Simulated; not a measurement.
Energy profile

The step: CH₆F₂OSi₂ ([CH3][Si]([F])([F])[O][SiH3]) + HCl + HF → CH₃ClF₂Si ([CH3][Si]([F])([F])[Cl]) + SiH₄O ([OH][SiH3]) + HF (still joined by a long Si–O bond); bonds formed: Si1–Cl8, O2–H9, H7–F10; bonds broken: H7–Cl8, H9–F10; bonds weakened to dative contacts: Si1–O2 (atoms numbered as in the saddle structure below).

```xyz
16
angstrom
Si -0.4985 0.7285 0.5534
O 0.5199 -0.0190 -0.6283
Si 0.1977 0.0494 -2.3189
F -1.5478 1.1655 -0.6120
F 0.0153 2.1634 0.9636
C -1.5478 -0.3001 1.6563
H 2.2465 -0.7293 1.0576
Cl 1.4313 -0.0164 2.2141
H 1.4666 -0.5353 -0.3634
F 2.4961 -1.0830 0.0435
H 0.1708 1.4574 -2.7510
H 1.3665 -0.6668 -2.8743
H -1.0548 -0.6767 -2.5953
H -1.2214 -1.3401 1.6270
H -1.4505 0.0373 2.6885
H -2.5900 -0.2349 1.3392
```

Electronic energies by CCSD(T) at an estimated basis limit (MP2 extrapolated from triple and quadruple zeta, plus CCSD(T) − MP2 in triple zeta), on PBE0-D4/def2-TZVP structures; CH$_{8}$ClF$_{3}$OSi$_{2}$, singlet; no counterpoise correction. Program: an electronic-structure code. Basis: def2-TZVPP and def2-QZVPP. Cores are frozen in the correlated methods. Extrapolation: Hartree–Fock as exp(−7.88 √X), correlation as X^−2.97.

(1) Give the profile in eV, counted from the separated reactants. (An estimate is asked for; the value comes from the calculation.)

The T1 diagnostic stays at or below 0.012.

## Answers

(1) Computed:
| point | eV |
| --- | --- |
| separated: CH$_{6}$F$_{2}$OSi$_{2}$ (linked as [CH3][Si]([F])([F])[O][SiH3]; Si1, O2, Si3, F4, F5, C6, H11, H12, H13, H14, H15, H16; singlet) + HCl (H7, Cl8; singlet) + HF (H9, F10; singlet) | 0.000 |
| start structure | -0.450 |
| saddle | 0.580 |
| end structure | 0.381 |
| separated: CH$_{3}$ClF$_{2}$Si (linked as [CH3][Si]([F])([F])[Cl]; Si1, F4, F5, C6, Cl8, H14, H15, H16; singlet) + SiH$_{4}$O (linked as [OH][SiH3]; O2, Si3, H9, H11, H12, H13; singlet) + HF (H7, F10; singlet) | 0.372 |

For scale, one of the runs: CCSD(T)/def2-TZVPP, 393 basis functions, launched by `dft run in.yaml --threads 4 --pin off --events-out ev --progress --plain --max-ram 66560MiB --backend cuda --devices 0, --max-vram 37GiB`. Time: 42 s of wall clock on 4 CPU threads of an AMD EPYC 7R13 and a share of one NVIDIA H100; the host was shared. Peak host memory: 1.7 GiB.
